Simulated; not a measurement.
Starting geometry of a relaxation: SeF2, start shape: linear.

```xyz
3

Se     0.0000     0.0000     0.0000
F      0.0000     0.0000     1.7757
F      0.0000     0.0000    -1.7757
```
Charge 0, spin multiplicity 1.

The numbers are results of PBE/def2-TZVP, restricted, not measurements.

After 5 energy evaluations the energy has fallen by 12.30 kJ/mol and the intended bonds are there, in a shape that is linear. The end point (D∞h): first-order saddle, 246i cm⁻¹. The lowest imaginary mode moves mainly F2, F3, Se1. The two bends are not degenerate (246i and 261 cm⁻¹): at the linear geometry the restricted solution fills only one of two degenerate π* orbitals and so breaks the cylindrical symmetry. The saddle order and the energies refer to this closed-shell state; the triplet was not tried. The symmetry of the start probably held the run here.
Followed downhill from there, the structure relaxes by a further 171.3 kJ/mol and now the bonds are those of the previous point, in a shape that is bent, 98° (now against before: F–Se 1.76 against 1.85 Å; sorted bond angles differing by up to 82°). The end point (C2v): minimum.

Final geometry:
Bond lengths (Å): Se1–F2 1.762, Se1–F3 1.762; angles (°): F2–Se1–F3 97.6.

Bonds are judged by distance (1.2 times the sum of covalent radii, 1.32 for bridging hydrogen, 1.5 where pieces are held stiffly; atoms across a flat four-ring of two O, N, S or halogen bridges, and doubly bridged s-block atoms, are not joined).
